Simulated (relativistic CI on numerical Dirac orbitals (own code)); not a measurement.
**Np⁶⁺: O4,5 absorption edge**

Computed with this model: Dirac-Coulomb-Breit CI, orbitals from a KLI potential per configuration, model QED (radiative potential, 1s self-energy scaled to tabulated hydrogen-like ionisation energies), valence Slater integrals scaled by 0.8, multiplet model of core-to-valence dipole absorption; configurations [Rn] 5f → [Xe] 4f14 5d9 5f2 6s2 6p6; 300 K; Lorentzian 1 eV and Gaussian 0.3 eV FWHM. Energies are those of the free ion, without screening or charge transfer. The branching ratio is the share of the lower-energy edge in the whole absorption, uncertain by about 0.02 where the edges overlap. S is read from ⟨S²⟩ = S(S + 1).

Computed curve for free ion, scaled to 100 at the maximum (points under 2 are left out and the grid is thinned):

```tsv
Energy (eV)	Intensity
107.00	2.5
107.50	4.1
108.00	4.9
108.50	5.4
109.00	5.2
109.50	6.2
110.00	3.8
113.50	2.3
114.00	3.0
119.75	2.1
120.00	2.3
120.50	2.9
121.00	3.9
121.50	5.6
122.00	8.8
122.50	16.2
123.00	37.2
123.50	84.4
124.00	65.8
124.50	27.1
125.00	14.0
125.50	9.5
126.00	8.2
126.50	8.6
127.00	11.0
127.50	17.6
128.00	36.5
128.50	71.8
129.00	65.2
129.50	84.3
129.75	100.0
130.25	70.9
130.75	30.5
131.25	15.0
131.75	8.8
132.25	5.9
132.75	4.2
133.25	3.2
133.75	2.5
134.25	2.0
```

The ground state has S = 0.50, and the centroid lies at 126.20 eV.
